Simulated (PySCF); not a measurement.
Computed with B3LYP-D3(BJ)/def2-TZVP // M06-2X/def2-TZVP (PySCF 2.14.0). Isolated molecules, 0 K electronic values unless said otherwise. B3LYP has the VWN-RPA correlation part, as in Gaussian. Delta-SCF ions had no search for a lower state. 

Reference species (SMILES): `C(#C)OC` (neutral, multiplicity 1).

| Quantity | Value |
|---|---|
| HOMO–LUMO gap | 7.70 eV |
| vertical ionisation energy (Delta-SCF) | 9.51 eV |

Changed species: `C(#CC)O`.

Predict the effect on the HOMO–LUMO gap and vertical ionisation energy (Delta-SCF).

the HOMO–LUMO gap falls by 1.00 eV, to 6.70 eV; the vertical ionisation energy (Delta-SCF) decreases by 0.31 eV, to 9.20 eV.
